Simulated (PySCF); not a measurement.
Job file and geometry (Å, from GFN2-xTB) of an NMR shielding run on `COC[C@H]1C[CH2][GeH2][O]1`, C5H12GeO2, GIAO PBE0/pcSseg-1 NMR shielding, non-relativistic, gas phase in PySCF; density fitting, a coarse starting grid and PySCF grid level 2 are the driver's defaults:

```
$ OMP_NUM_THREADS=1 python probes_run.py task.json out

{"job": {"kind": "nmr", "xc": "PBE0", "basis": "pcSseg-1"}, "charge": 0, "multiplicity": 1}
C      2.278249     1.208027     0.401949
O      1.032837     0.601486     0.184377
C      1.092708    -0.526443    -0.648610
C     -0.340839    -0.963829    -0.961341
C     -1.079350    -1.457067     0.292787
C     -1.511472    -0.251955     1.128331
Ge    -1.664063     1.170523    -0.248952
O     -1.047639     0.096680    -1.538594
H      2.968343     0.517242     0.902750
H      2.100585     2.071607     1.039559
H      2.730919     1.536672    -0.541297
H      1.598996    -0.271444    -1.591082
H      1.644084    -1.345090    -0.161999
H     -0.289049    -1.770139    -1.705394
H     -0.452022    -2.148304     0.856165
H     -1.965712    -1.994516    -0.049666
H     -2.444956    -0.449018     1.652105
H     -0.756955     0.010903     1.865238
H     -0.852096     2.434846    -0.135293
H     -3.047715     1.540499    -0.744069
```

Task: What does the program print?

Result: 
```
coarse grid: 73344 points
cycle   1  E = -2424.0977072858  dE =  3.918e-01  |g| = 1.205e+00  |ddm| = 3.978e+00
cycle   2  E = -2423.8167831496  dE =  2.809e-01  |g| = 1.695e+00  |ddm| = 2.195e+00
cycle   3  E = -2424.2664804508  dE = -4.497e-01  |g| = 2.597e-01  |ddm| = 1.652e+00
cycle   4  E = -2424.2771200828  dE = -1.064e-02  |g| = 8.594e-02  |ddm| = 2.372e-01
cycle   5  E = -2424.2781268014  dE = -1.007e-03  |g| = 2.130e-02  |ddm| = 8.063e-02
cycle   6  E = -2424.2782094698  dE = -8.267e-05  |g| = 7.323e-03  |ddm| = 2.127e-02
cycle   7  E = -2424.2782174799  dE = -8.010e-06  |g| = 9.992e-04  |ddm| = 5.489e-03
final grid: 155960 points
cycle   8  E = -2424.2782259136  dE =  4.137e-08  |g| = 1.368e-03  |ddm| = 3.121e-03
cycle   9  E = -2424.2782255062  dE =  4.074e-07  |g| = 2.026e-03  |ddm| = 2.616e-03
cycle  10  E = -2424.2782262891  dE = -7.830e-07  |g| = 1.030e-04  |ddm| = 1.512e-03
cycle  11  E = -2424.2782262913  dE = -2.131e-09  |g| = 3.217e-05  |ddm| = 1.044e-04
cycle  12  E = -2424.2782262915  dE = -1.928e-10  |g| = 3.480e-06  |ddm| = 2.766e-05
converged SCF energy = -2424.2782262915

GIAO shielding tensors (ppm)
atom      isotropic    diamagn.    paramagn.     s11        s22        s33       span
  0 C      126.788     242.044    -115.255     93.423    101.945    184.996     91.573
  1 O      315.970     401.944     -85.974    294.772    301.713    351.427     56.655
  2 C      102.378     246.646    -144.269     74.676     96.393    136.064     61.388
  3 C      107.636     246.251    -138.615     77.563     98.997    146.348     68.786
  4 C      151.673     248.063     -96.390    131.534    151.383    172.102     40.569
  5 C      172.534     249.522     -76.988    157.827    174.815    184.959     27.132
  6 Ge    1312.223    2755.540   -1443.317   1176.749   1261.600   1498.321    321.572
  7 O      292.426     403.575    -111.148    225.044    295.637    356.599    131.555
  8 H       28.463      28.329       0.134     24.051     25.881     35.457     11.406
  9 H       27.825      29.022      -1.197     23.233     25.412     34.831     11.598
 10 H       28.569      28.422       0.147     24.200     26.160     35.346     11.145
 11 H       28.161      31.422      -3.260     23.774     27.346     33.364      9.590
 12 H       28.379      31.744      -3.365     25.012     27.047     33.077      8.065
 13 H       27.395      31.047      -3.652     23.540     25.454     33.191      9.651
 14 H       29.718      30.839      -1.121     25.720     26.940     36.493     10.774
 15 H       29.845      30.555      -0.710     24.231     27.392     37.913     13.682
 16 H       30.566      29.408       1.158     25.215     26.929     39.556     14.341
 17 H       30.199      31.296      -1.097     25.829     27.761     37.006     11.177
 18 H       26.419      29.911      -3.493     18.902     23.073     37.281     18.379
 19 H       26.423      28.899      -2.476     19.324     20.818     39.128     19.804
```

Relativistic effects, spin–orbit coupling among them, are left out; they matter for Ge and for the light atoms bonded to it.

Size and cost of the density-fitted run: 220 basis functions, 57 s wall time on 1 thread of an Arm Neoverse V2, shared host; peak memory 1.1 GiB.
